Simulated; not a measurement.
Results of a calculation; reference values are marked as such.
Neutral flerovium, 114 electrons, occupied as [Rn] 5f14 6d10 7s2 7p2 (a chosen configuration; the ground configuration is not known).

Level of theory: scalar-relativistic Kohn-Sham, B86b exchange with PBE correlation, spin-polarised, spherical densities, finite nucleus; open shells are filled with parallel spins first (spin-orbit coupling, left out, can overturn this in heavy ions); Fermi nuclear charge, rms radius 6.1 fm (estimated from 0.836 A^(1/3) + 0.57 fm) (a radial shooting solver on a logarithmic mesh with Libxc functionals).

Energy parts (eV):
part                       energy
total                 -1339711.28
kinetic                1802284.68
electron-nucleus      -3596319.43
Hartree                 473618.14
exchange-correlation    -19294.67

Orbitals (lengths in bohr, moments of r in powers of bohr):
orbital  occ.  eigenvalue (eV)   <1/r>       <r>
1s up       1        -201842.0   196.3  0.009468
1s down     1        -201842.0   196.3  0.009468
2s up       1        -41464.92   46.33   0.03979
2s down     1        -41464.92   46.33   0.03979
2p up       3        -30733.58   32.17   0.04059
2p down     3        -30733.58   32.17   0.04059
3s up       1        -11163.95   16.41    0.1042
3s down     1        -11163.95   16.41    0.1042
3p up       3        -8308.884   12.60    0.1145
3p down     3        -8308.879   12.60    0.1145
3d up       5        -6640.348   11.29    0.1059
3d down     5        -6640.344   11.29    0.1059
4s up       1        -3219.062   7.157    0.2221
4s down     1        -3219.055   7.157    0.2221
4p up       3        -2296.183   5.742    0.2510
4p down     3        -2296.175   5.742    0.2510
4d up       5        -1661.916   5.123    0.2595
4d down     5        -1661.908   5.123    0.2595
4f up       7        -1082.166   4.755    0.2458
4f down     7        -1082.159   4.755    0.2458
5s up       1        -850.9036   3.396    0.4371
5s down     1        -850.8898   3.396    0.4371
5p up       3        -542.5535   2.750    0.5083
5p down     3        -542.5412   2.750    0.5083
5d up       5        -310.0141   2.352    0.5719
5d down     5        -309.9975   2.352    0.5718
6s up       1        -162.2891   1.562    0.8827
6s down     1        -162.2508   1.561    0.8828
5f up       7         -98.3734   1.925    0.6724
5f down     7         -98.3497   1.925    0.6724
6p up       3         -77.4325   1.195     1.106
6p down     3         -77.4039   1.195     1.105
6d up       5         -17.1635  0.8352     1.552
6d down     5         -16.9398  0.8420     1.537
7s up       1         -15.7124  0.5871     2.181
7s down     1         -14.9981  0.5963     2.152
7p up       2          -3.6443  0.3524     3.555
7p down     0          -2.4454  0.3565     3.534

The highest occupied level is 7p up at -3.644 eV. The density falls to 0.001 e/bohr^3 at r = 4.83 bohr. The spin density at the nucleus is -110.8 e/bohr^3 (1s -2.3, 2s 1.3, 3s 0.6, 4s 0.0, 5s 0.7, 6s 2.4, 7s -113.5). Spin moment in Bohr magnetons: 2. The electron density at the nucleus is 4.889e+07 e/bohr^3 (large components only). Summed over all electrons, <r^2> = 92.97 bohr^2, which gives a Langevin (diamagnetic) susceptibility term of -73.6 x 10^-6 cm^3/mol.

Run on one thread of a shared host, so times are rough (Arm Neoverse N1): 0.52 s of CPU time, 0.54 s wall, 15 iterations on 2440 mesh points.
